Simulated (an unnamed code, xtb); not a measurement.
## C6H3FSSe: which of two isomers lies lower

We compare a, `Fc1cc2[se]ccc2s1`, a singlet, with b, `Fc1c[se]c2ccsc12`, a singlet. Both are isolated molecules in the gas phase, relaxed with PBE-D3(BJ)/def2-SVP.

Energies in hartree; the thermal terms are from GFN2-xTB frequencies at re-optimised GFN2-xTB minima (ideal gas, soft modes damped towards free rotors, one conformer each, 298.15 K, 1 atm) and include the zero-point energy:

```
                               a            b
E, CCSD(T)/def2-SVP  −3126.441902  −3126.446013
    E, MP2/def2-SVP  −3126.358972  −3126.363119
  E, MP2/def2-TZVPP  −3127.482236  −3127.487022
  zero-point energy      0.068903      0.068907
       H(298 K) − E      0.077611      0.077609
       G(298 K) − E      0.035384      0.035414
```

Problem. Correct the CCSD(T) difference for the basis set by the MP2 change, then work out ΔE, ΔE₀, ΔH and ΔG for a → b in kJ/mol (1 Eh = 2625.50 kJ/mol) and the equilibrium ratio [b]/[a].

Solution. 1. Differences b − a: CCSD(T) −0.004111, MP2 in the small set −0.004147, MP2 in the large set −0.004786 Eh.
2. ΔE = −0.004111 + (−0.004786 − (−0.004147)) = −0.004750 Eh = −12.47 kJ/mol.
3. ΔE₀ = ΔE + ΔZPE = −0.004750 + (+0.000004) Eh = −12.46 kJ/mol.
4. ΔH = ΔE + (−0.000002) Eh = −12.48 kJ/mol.
5. ΔG = ΔE + (+0.000030) Eh = −12.39 kJ/mol, so ΔS = (ΔH − ΔG)/T = −0.3 J/(mol K).
6. kT = 0.9442 mEh, so K = [b]/[a] = exp(−ΔG/kT) = exp(+5.00) ≈ 150.

Structure b is favoured at this temperature. An error of 4 kJ/mol in ΔG would change K by a factor of 5. HF/STO-3G gave ΔE the other sign. Mirror images and further conformers aren't counted.

As drawn, both hold the same kinds of bond in the same numbers.

Other levels gave ΔE = −5.4 (GFN2-xTB); +4.1 (HF/STO-3G, GFN2-xTB geometries); −10.2 (r2SCAN-D4/def2-SVP, GFN2-xTB geometries); −8.5 (PBE-D3(BJ)/def2-SVP); −14.5 (HF/def2-SVP); −10.9 (MP2/def2-SVP); −10.8 (CCSD(T)/def2-SVP) kJ/mol. The correlated steps freeze 21 core orbitals; the filled d shell of Se is correlated, in a basis made for valence electrons. Programs: unnamed code, xtb 6.7.1.

Wall time of the runs with 12 atoms in the input: unnamed code (10 runs), 0.26 to 20 s each. They ran on 4 threads of Intel Xeon 6975P-C (Granite Rapids). Each time covers all that its run computed. The hosts were shared, so the times are rough. The unnamed code was a development build.
